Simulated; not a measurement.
Results of a calculation; reference values are marked as such.
All-electron atom: N III in 1s1 2s2 2p1 3p1 (not the ground configuration). Code: a radial shooting solver on a logarithmic mesh with Libxc functionals. Model: scalar-relativistic Kohn-Sham, exchange-only B88, spin-polarised, spherical densities, point nucleus; open shells are filled with parallel spins first.

Local quantities along the radius. ELF = 1/(1 + alpha^2) is the electron localisation function; alpha = (tau - tau_W)/tau_unif compares the Pauli kinetic energy density with that of the uniform gas (summed over spins); r v_xc is r times the local exchange-correlation potential of spin up (hartree bohr). tau is taken from the large components.

| r (bohr) | ELF | alpha | r v_xc |
|---|---|---|---|
| 0.00719 | 1.000 | 0.004376 | -0.08187 |
| 0.009067 | 1.000 | 0.004522 | -0.09242 |
| 0.01134 | 1.000 | 0.004713 | -0.1050 |
| 0.01431 | 1.000 | 0.004980 | -0.1209 |
| 0.01804 | 1.000 | 0.005344 | -0.1404 |
| 0.02257 | 1.000 | 0.005829 | -0.1631 |
| 0.02846 | 1.000 | 0.006534 | -0.1911 |
| 0.0359 | 1.000 | 0.007557 | -0.2241 |
| 0.04527 | 1.000 | 0.009097 | -0.2621 |
| 0.05664 | 1.000 | 0.01142 | -0.3033 |
| 0.07142 | 1.000 | 0.01540 | -0.3495 |
| 0.09007 | 0.999 | 0.02255 | -0.3969 |
| 0.1127 | 0.999 | 0.03597 | -0.4404 |
| 0.1421 | 0.996 | 0.06622 | -0.4781 |
| 0.1792 | 0.980 | 0.1421 | -0.5019 |
| 0.2242 | 0.893 | 0.3463 | -0.5071 |
| 0.2828 | 0.521 | 0.9593 | -0.4952 |
| 0.3566 | 0.168 | 2.228 | -0.4769 |
| 0.4497 | 0.140 | 2.477 | -0.4722 |
| 0.5626 | 0.400 | 1.225 | -0.5595 |
| 0.7096 | 0.781 | 0.5292 | -0.6584 |
| 0.8948 | 0.894 | 0.3444 | -0.6888 |
| 1.119 | 0.863 | 0.3990 | -0.6560 |
| 1.412 | 0.481 | 1.040 | -0.5771 |
| 1.78 | 0.079 | 3.421 | -0.5041 |
| 2.228 | 0.102 | 2.975 | -0.5144 |
| 2.809 | 0.347 | 1.373 | -0.6149 |
| 3.543 | 0.417 | 1.182 | -0.5667 |
| 4.468 | 0.256 | 1.706 | -0.4561 |
| 5.589 | 0.070 | 3.652 | -0.3443 |
| 7.049 | 0.006 | 12.81 | -0.2471 |
| 8.89 | 0.000 | 79.55 | -0.1678 |

On this mesh the ELF has minima near r = 0.40, 2.0 bohr, which separate the shells, and maxima near 1.0 (0.90), 3.2 (0.42).

The calculation behind this took 0.06 s of wall time on one thread of Arm Neoverse V2. The host was shared with other jobs, which can slow a run.
